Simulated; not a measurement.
Question: All-electron atom: Th IV in [Hg] 5f3 6p4 (not the ground configuration). All-electron calculation, scalar-relativistic Kohn-Sham, r2SCAN, spin-unpolarised, spherical densities, finite nucleus; meta-GGA in the generalised Kohn-Sham scheme; Fermi nuclear charge, rms radius 5.7848 fm. Program: a radial shooting solver on a logarithmic mesh with Libxc functionals. Some entries of the table are withheld. Estimate them.

orbital  occ.  eigenvalue (eV)  <r^2> (bohr^2)
1s          2        -110052.8       0.0002786
2s          2        -20456.26        0.004173
2p          6        -17129.26        0.003690
3s          2        -5151.902         0.02669
3p          6        -4219.363         0.02840
3d         10        -3378.572         0.02365
4s          2        -1314.450          0.1240
4p          6        -1008.391             (1)
4d         10        -688.5654          0.1579
4f         14        -346.6452          0.1611
5s          2        -301.4810          0.5479
5p          6        -208.6831          0.6967
5d         10        -107.6471          0.9987
6s          2         -64.5856           2.731
6p          4         -42.4384           3.994
6d          0         -20.7109           8.157
5f          3         -20.6712           3.337
7s          0              (2)           13.39

Answer: 
(1) 4p <r^2> (bohr^2): 0.1439
(2) 7s eigenvalue (eV): -19.9881

Run time: the run behind this took 0.16 s of wall time on one thread of Arm Neoverse V2. The host was shared with other jobs.
